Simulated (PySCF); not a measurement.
Molecule: SMILES FC(F)O[BH2-][PH3+], CH6BF2OP.

Numbering as in the mapped SMILES `[F:1][CH:2]([F:3])[O:4][BH2-:5][PH3+:6]`; H(Xn) means a hydrogen on atom n.

Spin–spin couplings on one PBE0-D3(BJ)/def2-SVP geometry, PySCF 2.14, gas phase, non-relativistic, equivalent pairs averaged (spin–dipole term only in couplings to heteroatoms); isotopes ³¹P, ¹H, ¹³C, ¹⁹F, ¹¹B, ¹⁷O; basis pcJ-1.

Task: How do the couplings (Hz) change with the functional? Times are CPU seconds on 1 thread of an Arm Neoverse V2, shared host.

Result: 
```tsv
functional	functions	¹J(P6,H(P6))	¹J(C2,H(C2))	¹J(F1,C2)	¹J(B5,H(B5))	¹J(B5,P6)	¹J(O4,B5)	²J(F1,F3)	core-s
HF	226	476.3	260.3	-173.1	146.3	46.8	-16.7	316.5	36
LDA	226	263.6	175.3	-328.3	102.7	-31.3	5.5	40.1	19
PBE	226	288.0	204.9	-339.9	125.0	-9.7	3.5	65.5	31
KT2	226	347.1	224.6	-343.1	132.8	-33.6	9.3	24.9	31
B3LYP	226	336.2	222.3	-309.5	134.9	-1.1	-0.8	120.8	53
PBE0	226	321.3	211.0	-302.4	126.5	-1.2	-0.7	131.1	50
B97-2	226	335.2	203.0	-298.5	128.7	28.5	-3.2	108.1	47
BHandHLYP	226	382.4	236.4	-261.7	141.1	13.9	-6.5	196.8	55
CAM-B3LYP	226	334.0	220.1	-294.1	131.3	-3.6	-2.3	132.5	70
```
